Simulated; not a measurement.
Reactions of CH₉NOSi₂, SMILES `CO[SiH2][SiH2]N`.

Calculated with an electronic-structure code (gas phase, PBE0-D4/def2-TZVP geometries, no zero-point term in ΔE). CCSD(T)/CBS adds triple-zeta CCSD(T) − MP2 to the extrapolated MP2 energy (def2 sets, frozen cores). This one scheme is used for every species. DFT in def2-TZVPP. B3LYP here is the variant with VWN-RPA as its local correlation; programs differ in this. For Se outer-core shells are correlated without core-valence functions, which leaves a few kJ/mol of doubt a bond. Scalar relativity is left out up to krypton. Each species was taken in one conformer, which may not be the lowest.

```json
{"reaction": "`CO[SiH2][SiH2]N` + PH₃ → `CO[SiH2]P` + `N[SiH3]`", "CCSD(T)/CBS(def2) (kJ/mol)": "?"}
{"reaction": "`CO[SiH2][SiH2]N` + `O=C[SeH]` → `N[SiH2]C(=O)[SeH]` + `CO[SiH3]`", "CCSD(T)/CBS(def2) (kJ/mol)": "?"}
{"reaction": "`CO[SiH2][SiH2]N` + H₂S → `N[SiH2]S` + `CO[SiH3]`", "CCSD(T)/CBS(def2) (kJ/mol)": "-77"}
{"reaction": "`CO[SiH2][SiH2]N` + `N=CC(F)F` → `N=C[SiH2][SiH2]N` + `COC(F)F`", "CCSD(T)/CBS(def2) (kJ/mol)": "79"}
{"reaction": "`CO[SiH2][SiH2]N` + `[SiH3][SeH]` → `N[SiH2][Se][SiH3]` + `CO[SiH3]`", "CCSD(T)/CBS(def2) (kJ/mol)": "-92"}
{"reaction": "`CO[SiH2][SiH2]N` + `C=C(F)Cl` → `CO[SiH2]Cl` + `C=C(F)[SiH2]N`", "CCSD(T)/CBS(def2) (kJ/mol)": "-191"}
{"reaction": "`CO[SiH2][SiH2]N` + BH₃ → `B[SiH2]OC` + `N[SiH3]`", "CCSD(T)/CBS(def2) (kJ/mol)": "?"}
{"reaction": "`CO[SiH2][SiH2]N` + `BN` → `BN[SiH2]OC` + `N[SiH3]`", "CCSD(T)/CBS(def2) (kJ/mol)": "-67"}
{"reaction": "`CO[SiH2][SiH2]N` + H₂S → `CO[SiH2]S` + `N[SiH3]`", "CCSD(T)/CBS(def2) (kJ/mol)": "-75"}
{"reaction": "`CO[SiH2][SiH2]N` + `CCN` → `CC(N)[SiH2]N` + `CO[SiH3]`", "CCSD(T)/CBS(def2) (kJ/mol)": "-2"}
```

Q: Fill in the missing values. (An estimate is asked.)

A: The calculation gave: `CO[SiH2][SiH2]N` + PH₃ → `CO[SiH2]P` + `N[SiH3]`: -33.3 kJ/mol; `CO[SiH2][SiH2]N` + `O=C[SeH]` → `N[SiH2]C(=O)[SeH]` + `CO[SiH3]`: -19.8 kJ/mol; `CO[SiH2][SiH2]N` + BH₃ → `B[SiH2]OC` + `N[SiH3]`: +7.9 kJ/mol.

Largest T1 diagnostic: 0.015, for `O=C[SeH]`.

Wall-clock times of runs on species here (3 to 15 atoms): PBE0-D4/def2-TZVPP single point (24 runs), 0.25 to 5.5 s each on 2 to 4 threads; PBE0-D4/def2-TZVP vibrational analysis (16 runs), 2.9 s to 2.2 min each on 2 to 4 threads, plus one NVIDIA H100 GPU for 2 of the runs. They ran on various AMD EPYC, Arm Neoverse and Intel Xeon processors (where recorded). Some hosts and some GPUs were shared with other jobs. The program was a development build.
